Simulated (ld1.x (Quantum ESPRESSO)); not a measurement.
**Pseudopotential generation for Ho (Z = 67): RRKJ, LDA (PZ), fully relativistic.**

```
Element                 : Ho (Z = 67)
Generator               : ld1.x (Quantum ESPRESSO) 7.5
Type                    : norm-conserving RRKJ (Kleinman–Bylander form)
Functional              : LDA (PZ)
Relativity              : fully relativistic
Frozen core             : [Kr] 4d10 5s2
Valence charge          : 19
Reference configuration : 4f11 5p6 5d0 6s1 6p1
Partial waves           : 6s (bound): rc 2.65 bohr; 5p (bound): rc 2.55 bohr; 5d (bound, empty): rc 3.10 bohr; 4f (bound): rc 0.90 bohr
Local potential         : all-electron potential smoothed inside 1.95 bohr (lloc = -2)
Core correction         : Bessel-smoothed model core inside 0.90 bohr
```

Open shells are filled in proportion to 2j + 1 (rel_dist='average').

Occupied shells without a wave of their own: 6p. They enter only through the test configuration that unscreens the potential, and ld1.x also counts them in the model core charge.

Task: Does the generator finish with these settings?

Result: No. ld1.x (Quantum ESPRESSO) 7.5 stopped with "compute_chi: n is too large": the Bessel-function wave could not be built (negative determinant in compute_phi), and the routine for χ then failed on it.

The run behind this lasted 0.16 s of wall time on one thread (processor not recorded).
